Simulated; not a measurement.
Reactions of `FC[SiH2][SnH3]`.

Isolated molecules relaxed with PBE0-D4/def2-TZVP; ΔE leaves out vibrations. CCSD(T)/CBS adds triple-zeta CCSD(T) − MP2 to the extrapolated MP2 energy (def2 sets, frozen cores). This one scheme is used for every species. Functionals use def2-TZVPP. B3LYP here is the variant with VWN-RPA as its local correlation; programs differ in this. def2 core potentials past Kr. For Sn outer-core shells are correlated without core-valence functions, which leaves a few kJ/mol of doubt a bond. Each species was taken in one conformer, which may not be the lowest.

| reaction | PBE0-D4 (kJ/mol) | B3LYP-D4 (kJ/mol) | ωB97X-V (kJ/mol) | CCSD(T)/CBS(def2) (kJ/mol) |
| --- | --- | --- | --- | --- |
| `FC[SiH2][SnH3]` + `BS` → `FC[SiH2]BS` + `[SnH4]` | 39 | 41 | 38 | 45 |
| `FC[SiH2][SnH3]` + `CN[SiH3]` → `CN([SiH3])CF` + `[SiH3][SnH3]` | -3 | -3 | -6 | -2 |
| `FC[SiH2][SnH3]` + `[SiH3]OCCS` → `FC[SiH2]O[SiH3]` + `SC[CH2][SnH3]` | -123 | -135 | -132 | -143 |
| `FC[SiH2][SnH3]` + NH₃ → `[NH2][SnH3]` + `FC[SiH3]` | 51 | 41 | 38 | 41 |
| `FC[SiH2][SnH3]` + `F[SiH3]` → `F[SiH2][SnH3]` + `FC[SiH3]` | 11 | 10 | 10 | 13 |
| `FC[SiH2][SnH3]` + `OB[SiH3]` → `FCOB[SiH3]` + `[SiH3][SnH3]` | 31 | 30 | 27 | 33 |
| `FC[SiH2][SnH3]` + CH₃SH → `C[S][SnH3]` + `FC[SiH3]` | -21 | -27 | -26 | -28 |
| `FC[SiH2][SnH3]` + H₂ → `FC[SiH3]` + `[SnH4]` | 13 | 8 | 3 | 13 |
| `FC[SiH2][SnH3]` + H–F → `[F][SnH3]` + `FC[SiH3]` | -14 | -31 | -35 | -21 |
| `FC[SiH2][SnH3]` + `N[SiH](O)F` → `N[SiH](F)[O][SnH3]` + `FC[SiH3]` | 3 | -11 | -14 | -12 |

Largest T1 diagnostic: 0.015, for `BS`.

Wall-clock times of runs on species here (2 to 13 atoms): PBE0-D4/def2-TZVPP single point (24 runs), 0.05 to 6 s each; PBE0-D4/def2-TZVP vibrational analysis (18 runs), 0.15 s to 4.7 min each. They ran on 2 to 4 threads of various AMD EPYC, Arm Neoverse and Intel Xeon processors (where recorded). Some hosts were shared, and the program was a development build.
